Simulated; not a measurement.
Species: Co. Configuration: [Ar] 3d7 4s2.

Method: Dirac Kohn-Sham, exchange-only PBE, spin-unpolarised, spherical densities, point nucleus; open shells fill j = l - 1/2 first; computed with a radial shooting solver on a logarithmic mesh with Libxc functionals.

Energy parts (Ry):
part                   energy
total             -2783.98803
kinetic            2828.00371
electron-nucleus  -6679.54342
Hartree            1183.80353
exchange           -116.25185

Orbitals (lengths in bohr, moments of r in powers of bohr):
orbital  occ.  eigenvalue (Ry)      <r>
1s1/2       2        -557.9591  0.05619
2s1/2       2        -65.98610   0.2553
2p1/2       2        -57.23921   0.2228
2p3/2       4        -56.14930   0.2259
3s1/2       2         -7.44401   0.7736
3p1/2       2         -4.83755   0.8097
3p3/2       4         -4.70106   0.8196
3d3/2       4         -0.54174    1.074
3d5/2       3         -0.52766    1.081
4s1/2       2         -0.35339    2.961
4p1/2       0         -0.06760    4.925
4p3/2       0         -0.06486    5.008

The highest occupied level is 4s1/2 at -4.808 eV. Summed over all electrons, <r^2> = 38.38 bohr^2, which gives a Langevin (diamagnetic) susceptibility term of -30.4 x 10^-6 cm^3/mol.

The calculation behind this took 0.13 s (wall time) on one thread (processor not recorded).
